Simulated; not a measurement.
Program: an electronic-structure code.

The input (input.yaml):

```yaml
crystal:
  periodic: [false, false, false]
  atoms:
    - { symbol: Hf, position_ang: [-0.264517, 0.296429, 0.225725] }
    - { symbol: Cl, position_ang: [0.211797, 0.933038, 2.459773] }
    - { symbol: Cl, position_ang: [1.620877, -1.014552, -0.252633] }
    - { symbol: Cl, position_ang: [-0.207643, 2.385582, -0.838033] }
    - { symbol: Cl, position_ang: [-1.657991, -0.795117, -1.720489] }
    - { symbol: O, position_ang: [-2.053191, -0.505668, 1.054802] }
    - { symbol: Al, position_ang: [-3.272497, -1.329267, -0.136389] }
    - { symbol: H, position_ang: [-3.293469, -2.904153, 0.097723] }
    - { symbol: H, position_ang: [-4.551009, -0.401647, -0.337732] }
    - { symbol: H, position_ang: [-2.191357, -0.402843, 2.015653] }
basis:
  gaussian: { orbitals: def2-SVP }
hamiltonian:
  xc: pbe
neb:
  order_check: false
  images: 7
  f_tol: 0.03
  max_iterations: 8
  optimiser: bfgs
  climbing: true
  final_atoms:
    - { symbol: Hf, position_ang: [-0.33023798, 0.01696335, -0.37232049] }
    - { symbol: Cl, position_ang: [-0.58768676, 0.97508828, 2.54751489] }
    - { symbol: Cl, position_ang: [1.5913327, -1.095479, 0.43536785] }
    - { symbol: Cl, position_ang: [-0.16430804, 2.32557421, -0.84527959] }
    - { symbol: Cl, position_ang: [-0.6064895, -0.92028578, -2.50921089] }
    - { symbol: O, position_ang: [-2.03007344, -0.53521242, 0.45656819] }
    - { symbol: Al, position_ang: [-3.5694265, -1.37252789, 0.31283202] }
    - { symbol: H, position_ang: [-3.84527943, -2.18354108, -1.0254061] }
    - { symbol: H, position_ang: [-4.53506359, -1.22748219, 1.56967366] }
    - { symbol: H, position_ang: [-1.58176746, 0.2787045, 1.99866046] }
  initial_path: idpp
```

Run as:

```bash
$ dft run input.yaml --threads 4 --pin off --max-ram 5120MiB --backend cpu --events-out ev --progress --plain --runs-dir out
```

What happens when this is run?

The input was rejected before any iteration.

```
Error: YAML parse error: error: line 23 column 14: unknown variant `bfgs`, expected one of quadratic_models, fire, lbfgs
  --> <input>:23:14
   |
21 |   f_tol: 0.03
22 |   max_iterations: 8
23 |   optimiser: bfgs
   |              ^ unknown variant `bfgs`, expected one of quadratic_models, fire, lbfgs
24 |   climbing: true
25 |   final_atoms:
```

Cost: the PBE/def2-SVP path search behind this (10 atoms in its input) lasted 0.02 s of wall time on 4 threads of Arm Neoverse V2. The host was shared, so the time is rough. The program was a development build.
